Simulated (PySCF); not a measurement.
What settings do to a single point of [Tm(H2O)]3+

The sound run of [Tm(H2O)]3+ (singlet in the valence; each metal's 4f electrons, 12 of them, lie in its core potential, out of spins and levels) uses PySCF 2.14.0, RKS r2SCAN, Tm lcecp-1-SVP with ECP58, O def2-SVP, H def2-SVP; non-relativistic Hamiltonian with scalar-relativistic core potentials where named; density fitting; no spin-orbit coupling, grid (50, 194), threshold 1e-8 Eh and 55 cycles, at the relaxed geometry:

```xyz
4

Tm    0.0000    0.0000   -0.0590
O     0.0000    0.0000    2.0820
H     0.7821    0.0000    2.7164
H    -0.7821    0.0000    2.7164
```

There Tm1 has a Mulliken charge of 2.54 e and the dipole about the centre of mass is 3.49 D. Each run below changes one thing and starts from free metal ions and neutral atoms unless it says otherwise; with 55 cycles, smearing, a level shift and second-order steps follow where DIIS fails, and their cycles count. Energy shifts count from the sound run. On f atoms grids over 110 angular points are at least (60, 302).

```json
{"change": "charge changed by +1, spin kept, limit 70 cycles", "outcome": "refused", "cycles": "–", "energy shift (eV)": "–", "largest force component (eV/Å)": "–", "charge on Tm1 (e)": "–", "dipole about the centre of mass (D)": "–"}
{"change": "start from the bare core Hamiltonian, limit 85 cycles", "outcome": "converged", "cycles": "13", "energy shift (eV)": "0.0000", "largest force component (eV/Å)": "0.00", "charge on Tm1 (e)": "2.54", "dipole about the centre of mass (D)": "3.49"}
{"change": "grid (30, 86)", "outcome": "converged", "cycles": "10", "energy shift (eV)": "0.11", "largest force component (eV/Å)": "0.04", "charge on Tm1 (e)": "2.54", "dipole about the centre of mass (D)": "3.49"}
```

How does the run with this change end: all coordinates × 0.94?

outcome converged, cycles 10, energy shift (eV) 0.33, largest force component (eV/Å) 2.60, charge on Tm1 (e) 2.50, dipole about the centre of mass (D) 3.45.

Forces carry noise of the integration grid, about 0.01 to 0.03 eV/Å.

No frequency check is given that shows the relaxed geometry to be a minimum. An lcecp potential fixes the number of 4f electrons, so in runs with it no electron can move into or out of that shell.

Time and hardware: 5 of the runs behind this (PySCF; inputs of 4 atoms) took 1.5 to 16 s of wall time each (median 3.1 s), on 2 threads of Arm Neoverse V1. The hosts were shared with other jobs.
